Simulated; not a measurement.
`CS[Si]SC` + `C[N](C)[Hf]([OH])([Cl])[N](C)C` → `C[O][Hf]([Cl])([N](C)C)[N](C)C` + `CS[Si]S`  (substitution at a C–S bond)

Calculated with an electronic-structure code (gas phase, PBE0-D4/def2-TZVP geometries, no zero-point term in ΔE). CCSD(T)/CBS adds triple-zeta CCSD(T) − MP2 to the extrapolated MP2 energy (def2 sets, frozen cores). This one scheme is used for every species. Functionals use def2-TZVPP. B3LYP here is the variant with VWN-RPA as its local correlation; programs differ in this. def2 core potentials past Kr. For Hf outer-core shells are correlated without core-valence functions, which leaves a few kJ/mol of doubt a bond. One conformer a species, not always the lowest.

`CS[Si]SC`:

```xyz
11

C    -1.484    0.248   -0.631
S    -1.392    1.478    0.700
Si   -0.206    0.849    2.362
S     1.184   -0.623    1.680
C     1.547   -0.508   -0.095
H    -2.507    0.276   -1.004
H    -1.270   -0.747   -0.244
H    -0.801    0.493   -1.443
H     2.613   -0.709   -0.203
H     0.985   -1.249   -0.661
H     1.331    0.493   -0.463
```

`C[N](C)[Hf]([OH])([Cl])[N](C)C`:

Cartesian coordinates in Å:
```
C -0.925 0.115 2.759
N -0.669 -0.252 1.386
C -1.276 -1.506 1.024
Hf 0.460 1.058 0.332
O 2.228 1.235 1.093
Cl -0.729 3.138 0.278
N 0.638 0.281 -1.520
C 1.795 -0.165 -2.252
C -0.586 0.195 -2.285
H -0.460 1.079 3.006
H -0.526 -0.628 3.465
H -2.000 0.226 2.958
H -2.369 -1.477 1.147
H -0.901 -2.332 1.646
H -1.060 -1.751 -0.018
H 2.833 1.127 1.821
H 1.701 -1.219 -2.551
H 2.695 -0.068 -1.641
H 1.944 0.423 -3.169
H -0.811 -0.841 -2.578
H -0.539 0.801 -3.199
H -1.442 0.560 -1.703
```

`C[O][Hf]([Cl])([N](C)C)[N](C)C`:

```xyz
25

C    -2.440    0.724    2.373
O    -1.567    0.006    1.566
Hf   -0.579   -0.692    0.077
Cl   -1.597   -2.668   -0.826
N    -0.465    0.683   -1.411
C    -1.730    1.128   -1.949
C     0.659    1.326   -2.037
N     1.316   -1.054    0.673
C     1.983   -0.838    1.929
C     2.156   -1.691   -0.315
H    -2.683    1.695    1.926
H    -1.989    0.903    3.355
H    -3.372    0.169    2.521
H    -2.571    0.622   -1.455
H    -1.877    2.209   -1.814
H    -1.818    0.908   -3.022
H     1.597    0.972   -1.602
H     0.624    2.419   -1.910
H     0.691    1.127   -3.118
H     2.334   -1.783    2.369
H     2.862   -0.187    1.813
H     1.308   -0.365    2.646
H     1.609   -1.857   -1.253
H     3.037   -1.079   -0.558
H     2.512   -2.674    0.024
```

`CS[Si]S`:

Z-matrix (Å, degrees):
```
C
S 1 1.815
H 1 1.089 2 109.0
H 1 1.089 2 109.0 3 119.5
H 1 1.091 2 110.6 3 -120.3
Si 2 2.120 1 101.3 3 120.2
S 6 2.149 2 98.5 1 180.0
H 7 1.346 6 100.5 2 0.0
```

| level | ΔE (kJ/mol) | difference from CCSD(T)/CBS |
| --- | --- | --- |
| PBE0-D4 | 10.5 | -3.1 |
| ωB97X-V | 5.3 | -8.3 |
| PBE0 | 6.4 | -7.2 |
| B3LYP | 1.3 | -12.3 |
| HF/def2-TZVPP | -10.4 | -24.0 |
| CCSD/def2-TZVPP | 3.4 | -10.2 |
| MP2/def2-QZVPP | 16.1 | 2.5 |
| SCS-MP2/def2-QZVPP | 10.1 | -3.5 |
| HF/CBS(def2) | -10.6 | -24.2 |
| CCSD/CBS(def2) | 10.3 | -3.3 |
| CCSD(T)/CBS | 13.6 | 0 |

Largest T1 diagnostic among the species: 0.015.

The D4 term adds +7.8 kJ/mol with B3LYP and +4.1 kJ/mol with PBE0; it sums over pairs of atoms, weighted by their polarisabilities, and B3LYP, whose exchange is more repulsive, gets the larger term. In def2-TZVPP, CCSD(T) changes the Hartree–Fock value by +17.0 kJ/mol (the triples alone add +3.3 kJ/mol) and MP2 changes it by +22.5 kJ/mol.

CCSD(T)/CBS has its own doubt, a few kJ/mol and more with outer-core shells, so smaller differences from it don't rank the levels.

Wall-clock times of runs on species here (8 to 25 atoms): PBE0-D4/def2-TZVPP single point (4 runs), 2.7 to 16 s each on 2 to 4 threads, plus one NVIDIA H100 GPU for 2 of the runs; wB97X-V/def2-TZVPP single point (4 runs), 4.1 to 21 s each on 2 to 4 threads, plus one NVIDIA H100 GPU for 2 of the runs; CCSD(T)/def2-QZVPP single point, 14 s on one NVIDIA H100 GPU, with 2 threads; MP2/def2-QZVPP single point (3 runs), 7 to 29 s each on 4 threads, plus one NVIDIA H100 GPU for 2 of the runs; CCSD(T)/def2-TZVPP single point (4 runs), 8 s to 3.8 min each on 2 to 4 threads, plus one NVIDIA H100 GPU for 3 of the runs; PBE0-D4/def2-TZVP relaxation (4 runs), 32 s to 5.1 min each on 2 to 4 threads, plus one NVIDIA H100 GPU for 2 of the runs. The processor was AMD EPYC 7R13 (where recorded). Some hosts and some GPUs were shared with other jobs. The program was a development build.
